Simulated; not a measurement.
Consider the ligand exchange at the Sn–O bond: `[F][SnH2][O]C(F)(F)F` + H–F → `[F][SnH2][F]` + `OC(F)(F)F`.

Program: an electronic-structure code. Geometries: PBE0-D4/def2-TZVP. ΔE: electronic, gas phase. CCSD(T)/CBS adds triple-zeta CCSD(T) − MP2 to the extrapolated MP2 energy (def2 sets, frozen cores). This one scheme is used for every species. Functionals use def2-TZVPP. Elements past krypton have def2 core potentials. For Sn outer-core shells are correlated without core-valence functions, which leaves a few kJ/mol of doubt a bond. Each species was taken in one conformer, which may not be the lowest.

```csv
level,ΔE (kJ/mol),difference from CCSD(T)/CBS
PBE-D4,-22.9,-9.3
r2SCAN-D4,-24.2,-10.6
PBE,-28.4,-14.8
r2SCAN,-25.7,-12.1
PBE0,-26.0,-12.4
HF/def2-TZVPP,-30.4,-16.8
SCS-MP2/def2-TZVPP,-16.0,-2.4
CCSD/def2-TZVPP,-15.9,-2.3
MP2/def2-QZVPP,-11.6,2.0
CCSD/CBS(def2),-15.5,-1.9
CCSD(T)/CBS,-13.6,0
```

Largest T1 diagnostic among the species: 0.014.

In def2-TZVPP, CCSD(T) changes the Hartree–Fock value by +16.4 kJ/mol (the triples alone add +2.0 kJ/mol) and MP2 changes it by +18.8 kJ/mol. The D4 term adds +8.8 kJ/mol with B3LYP and +5.0 kJ/mol with PBE0; it sums over pairs of atoms, weighted by their polarisabilities, and B3LYP, whose exchange is more repulsive, gets the larger term.

B3LYP here is the variant with VWN-RPA as its local correlation; programs differ in this.

CCSD(T)/CBS has its own doubt, a few kJ/mol and more with outer-core shells, so smaller differences from it don't rank the levels.

Wall times of runs on species here (2 to 9 atoms): CCSD(T)/def2-QZVPP single point, 0.75 s on 2 threads; CCSD(T)/def2-TZVPP single point (4 runs), 0.25 to 26 s each on 2 threads, plus one NVIDIA H100 GPU for one of the runs. The processor was AMD EPYC 7R13 (where recorded). Some hosts and some GPUs were shared, so the times are rough. The program was a development build.
